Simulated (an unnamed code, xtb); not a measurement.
## Two structures of C3H10BGaO

Structure X is a singlet given by its coordinates and structure Y is a singlet given by its coordinates. Both are isolated molecules in the gas phase, relaxed with r2SCAN-D4/def2-SVP.

X (Å):

```xyz
16

C    -1.8286   -0.7380   -0.5402
C    -1.1542   -2.7313    0.4981
C     0.5858    2.5251   -0.0381
B    -1.6693    0.3907   -1.4817
Ga   -0.9545    1.3501    0.3013
O    -1.1438   -1.8978   -0.6434
H    -2.3891    1.3757   -1.2106
H    -0.9287    0.4371   -2.4299
H    -2.5749   -0.7382    0.2753
H    -0.6738   -3.6778    0.2175
H    -0.5883   -2.2741    1.3315
H    -2.1859   -2.9350    0.8388
H    -1.7842    1.4538    1.6300
H     0.2220    3.5582   -0.1693
H     1.2615    2.5248    0.8326
H     1.1502    2.2357   -0.9353
```

Close contacts (Å): C1–B4 1.48, C1–Ga5 2.42, C1–O6 1.35, C2–O6 1.41, C3–Ga5 1.97, B4–Ga5 2.15, C1–H9 1.11, C2–H10 1.10, C2–H11 1.11, C2–H12 1.11, C3–H14 1.10, C3–H15 1.10, C3–H16 1.10, B4–H7 1.25, B4–H8 1.20, Ga5–H7 2.08, Ga5–H13 1.57.

Y (Å):

| atom | x (Å) | y (Å) | z (Å) |
| --- | --- | --- | --- |
| C | -0.2423 | -0.3185 | 0.2656 |
| C | 2.1658 | 0.1329 | 0.1754 |
| C | -1.5117 | 2.1393 | 2.1287 |
| B | -0.5258 | -0.2941 | -1.1894 |
| Ga | -0.5328 | 1.7257 | 0.4864 |
| O | 0.9458 | 0.2193 | 0.9119 |
| H | 0.2493 | 0.1261 | -2.0163 |
| H | -1.6169 | -0.6959 | -1.5279 |
| H | -0.8429 | -0.8179 | 1.0346 |
| H | 2.1286 | 0.7247 | -0.7520 |
| H | 2.3619 | -0.9217 | -0.0760 |
| H | 2.9543 | 0.5211 | 0.8342 |
| H | 0.1827 | 2.6700 | -0.5190 |
| H | -1.2134 | 1.4370 | 2.9228 |
| H | -1.3226 | 3.1666 | 2.4743 |
| H | -2.5955 | 2.0231 | 1.9678 |

Close contacts (Å): C1–B4 1.48, C1–Ga5 2.08, C1–O6 1.46, C2–O6 1.43, C3–Ga5 1.96, B4–Ga5 2.62, Ga5–O6 2.15, C1–H9 1.10, C2–H10 1.10, C2–H11 1.10, C2–H12 1.10, C3–H14 1.10, C3–H15 1.10, C3–H16 1.10, B4–H7 1.21, B4–H8 1.21, Ga5–H13 1.55.

**Question.** Estimate which is lower in electronic energy at CCSD(T)/def2-SVP + ΔMP2/def2-TZVPP, and by roughly how much.

**Answer.** The CCSD(T)/def2-SVP + ΔMP2/def2-TZVPP calculation puts structure Y lower, by 21.0 kJ/mol.

The same difference at several levels:

```json
{"level": "r2SCAN-D4/def2-SVP", "geometry": "r2SCAN-D4/def2-SVP", "E(Y) − E(X) (kJ/mol)": "−9.4", "departure from the last row (kJ/mol)": "+11.5", "job, with rough time for the two": "optimisation, 10 min"}
{"level": "HF/def2-SVP", "geometry": "r2SCAN-D4/def2-SVP", "E(Y) − E(X) (kJ/mol)": "−27.5", "departure from the last row (kJ/mol)": "−6.5", "job, with rough time for the two": "part of the CCSD(T) run"}
{"level": "MP2/def2-SVP", "geometry": "r2SCAN-D4/def2-SVP", "E(Y) − E(X) (kJ/mol)": "−21.9", "departure from the last row (kJ/mol)": "−1.0", "job, with rough time for the two": "part of the CCSD(T) run"}
{"level": "CCSD(T)/def2-SVP", "geometry": "r2SCAN-D4/def2-SVP", "E(Y) − E(X) (kJ/mol)": "−20.0", "departure from the last row (kJ/mol)": "+1.0", "job, with rough time for the two": "single point"}
{"level": "CCSD(T)/def2-SVP + ΔMP2/def2-TZVPP", "geometry": "r2SCAN-D4/def2-SVP", "E(Y) − E(X) (kJ/mol)": "−21.0", "departure from the last row (kJ/mol)": "", "job, with rough time for the two": "single point, 4.8 min"}
```

None of the levels shown reverses the order. The largest departure from CCSD(T)/def2-SVP + ΔMP2/def2-TZVPP is that of r2SCAN-D4/def2-SVP, 11.5 kJ/mol. No reliable frequencies are at hand for X or Y, so they aren't confirmed as minima. Levels run at GFN2-xTB geometries aren't shown. The last row adds to CCSD(T) the change of the MP2 difference between the two basis sets, here −1.0 kJ/mol.

The correlated steps freeze 14 core orbitals; the filled d shell of Ga is correlated, in a basis made for valence electrons. Codes used: unnamed code, xtb 6.7.1; the last row on 2 threads of Intel(R) Xeon(R) Processor @ 2.50GHz (Skylake/Cascade Lake) on a shared host.
